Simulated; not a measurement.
Reactions of C₂H₄BN (`BN=C=C`).

Computed with an electronic-structure code on PBE0-D4/def2-TZVP structures; ΔE is electronic, products minus reactants. CCSD(T)/CBS is the MP2 limit (def2-TZVPP, def2-QZVPP) plus CCSD(T) − MP2 in def2-TZVPP, frozen cores. This one scheme is used for every species, atoms too. DFT in def2-TZVPP. No spin–orbit coupling; open shells (•) take unrestricted orbitals. Spin–orbit coupling would lower the free atoms: a little for B, C. For As outer-core shells are correlated without core-valence functions, so the limit isn't a true one: a few kJ/mol of doubt a bond, and 10 to 20 or more in all where bonds break to atoms. Scalar relativity is left out up to krypton. Each species was taken in one conformer, which may not be the lowest.

| reaction | CCSD(T)/CBS(def2) (kcal/mol) |
| --- | --- |
| `BN=C=C` + `CCCO` → `BOCCC` + `C=C=N` | -6.9 |
| `BN=C=C` → B• + 2 C• + 4 H• + N• | 783.4 |
| `BN=C=C` + `NCS` → `BSCN` + `C=C=N` | ? |
| `BN=C=C` + `CC(N)=O` → `BNC(C)=O` + `C=C=N` | ? |
| `BN=C=C` + `NCCN` → `BNCCN` + `C=C=N` | -9.4 |
| `BN=C=C` + `C=N` → `BN=C` + `C=C=N` | 1.5 |
| `BN=C=C` + `[SiH3]C[AsH2]` → `B[AsH]C[SiH3]` + `C=C=N` | 23.1 |

Fill in the missing values. (Estimate.)

Computed: `BN=C=C` + `NCS` → `BSCN` + `C=C=N`: +3.8 kcal/mol; `BN=C=C` + `CC(N)=O` → `BNC(C)=O` + `C=C=N`: +1.1 kcal/mol.

Largest T1 diagnostic: 0.017, for `BN=C=C`.

Wall-clock times of runs on species here (5 to 14 atoms): PBE0-D4/def2-TZVPP single point (14 runs), 0.6 to 5.5 s each; CCSD(T)/def2-TZVPP single point (14 runs), 2.5 s to 4.2 min each. They ran on 2 to 4 threads of Arm Neoverse V1 or Arm Neoverse V2 (where recorded). Some hosts were shared, so the times are rough. The program was a development build.
